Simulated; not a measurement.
The numbers below are computed, except where a source is named.
Cr2+, 22 electrons, occupied as [Ar] 3d3 4p1 (not the ground configuration).

Code: a radial shooting solver on a logarithmic mesh with Libxc functionals. Model: non-relativistic Kohn-Sham, SOGGA, spin-polarised, spherical densities, point nucleus; open shells are filled with parallel spins first.

Energy parts (eV):
total: -28344.709
kinetic: 28322.381
electron-nucleus: -66774.395
Hartree: 11366.544
exchange-correlation: -1259.238

Orbitals (lengths in bohr, moments of r in powers of bohr):
[
 {"orbital": "1s up", "occ.": "1", "eigenvalue (eV)": "-5856.451", "<r>": "0.06424", "<r^2>": "0.005535"},
 {"orbital": "1s down", "occ.": "1", "eigenvalue (eV)": "-5856.419", "<r>": "0.06424", "<r^2>": "0.005535"},
 {"orbital": "2s up", "occ.": "1", "eigenvalue (eV)": "-687.8720", "<r>": "0.2965", "<r^2>": "0.1038"},
 {"orbital": "2s down", "occ.": "1", "eigenvalue (eV)": "-686.4153", "<r>": "0.2961", "<r^2>": "0.1035"},
 {"orbital": "2p up", "occ.": "3", "eigenvalue (eV)": "-589.1265", "<r>": "0.2614", "<r^2>": "0.08405"},
 {"orbital": "2p down", "occ.": "3", "eigenvalue (eV)": "-588.0038", "<r>": "0.2609", "<r^2>": "0.08371"},
 {"orbital": "3s up", "occ.": "1", "eigenvalue (eV)": "-102.6035", "<r>": "0.8965", "<r^2>": "0.9254"},
 {"orbital": "3s down", "occ.": "1", "eigenvalue (eV)": "-99.0681", "<r>": "0.8982", "<r^2>": "0.9289"},
 {"orbital": "3p up", "occ.": "3", "eigenvalue (eV)": "-74.9145", "<r>": "0.9424", "<r^2>": "1.042"},
 {"orbital": "3p down", "occ.": "3", "eigenvalue (eV)": "-71.4049", "<r>": "0.9451", "<r^2>": "1.048"},
 {"orbital": "3d up", "occ.": "3", "eigenvalue (eV)": "-31.0048", "<r>": "1.117", "<r^2>": "1.571"},
 {"orbital": "3d down", "occ.": "0", "eigenvalue (eV)": "-27.5424", "<r>": "1.131", "<r^2>": "1.614"},
 {"orbital": "4s up", "occ.": "0", "eigenvalue (eV)": "-21.8842", "<r>": "2.558", "<r^2>": "7.391"},
 {"orbital": "4p up", "occ.": "1", "eigenvalue (eV)": "-16.2775", "<r>": "2.960", "<r^2>": "9.928"},
 {"orbital": "4d up", "occ.": "0", "eigenvalue (eV)": "-8.9141", "<r>": "4.178", "<r^2>": "19.94"}
]

The highest occupied level is 4p up at -16.278 eV. The configuration is held as typed, so some empty levels lie below it. Spin moment in Bohr magnetons: 4. The electron density at the nucleus is 9304 e/bohr^3.

Time and hardware: the calculation behind this took 0.15 s of wall time on one thread (processor not recorded).
